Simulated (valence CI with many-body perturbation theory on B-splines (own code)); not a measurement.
Lr32+: fill in the table

Computed by valence CI with perturbative core correlation (CI+MBPT): three valence electrons over a frozen Dirac-Fock core [Xe] 4f14, a basis of 7 s, 7 p, 8 d, 6 f, 4 g, 1 h functions for each j, with the one-electron correlation potential Σ1, the two-electron term Σ2, the three-electron term Σ3, Breit, model QED; selected CI, second order for the rest, scaled by the run's own slope (own B-spline code, finite nucleus).

The last digits are not significant, and no measured levels were compared; by estimate large intervals hold to a few tenths of a per cent, small ones and those within an open d or f shell to about a per cent. The list stops below the first excitations out of the core.

```tsv
Level	E (eV)
(5d3/2^3) J=3/2	0.000
(5d3/2^2 5d5/2) J=5/2 [a]	?
(5d3/2^2 5d5/2) J=3/2	22.682
(5d3/2^2 5d5/2) J=7/2	24.156
(5d3/2^2 5d5/2) J=9/2	?
(5d3/2^2 5d5/2) J=1/2	24.203
(5d3/2^2 5d5/2) J=5/2 [b]	30.548
(5d3/2 5d5/2^2) J=7/2 [a]	44.880
(5d3/2 5d5/2^2) J=9/2	?
(5d3/2 5d5/2^2) J=3/2 [a]	?
(5d3/2 5d5/2^2) J=1/2	48.215
(5d3/2 5d5/2^2) J=5/2 [a]	48.414
(5d3/2 5d5/2^2) J=11/2	?
(5d3/2 5d5/2^2) J=5/2 [b]	51.062
(5d3/2 5d5/2^2) J=7/2 [b]	?
(5d3/2 5d5/2^2) J=3/2 [b]	56.587
(5d5/2^3) J=9/2	69.985
(5d5/2^3) J=3/2	73.397
(5d5/2^3) J=5/2	76.256
```

Levels are named by their leading jj configuration (3d3/2^4 stands for four electrons in 3d with j = 3/2), which in mixed levels can hold well under half, so a name can repeat and another be missing. Letters in brackets count levels of one name in rising energy.

The levels stand in rising order. What does the calculation give for the missing energies?

(5d3/2^2 5d5/2) J=5/2 [a] 21.182; (5d3/2^2 5d5/2) J=9/2 24.198; (5d3/2 5d5/2^2) J=9/2 46.342; (5d3/2 5d5/2^2) J=3/2 [a] 47.404; (5d3/2 5d5/2^2) J=11/2 48.998; (5d3/2 5d5/2^2) J=7/2 [b] 51.174.

The run behind this needed 49 s of wall time on one thread of Intel Xeon at 2.3 GHz. The host was shared, so the time is rough.
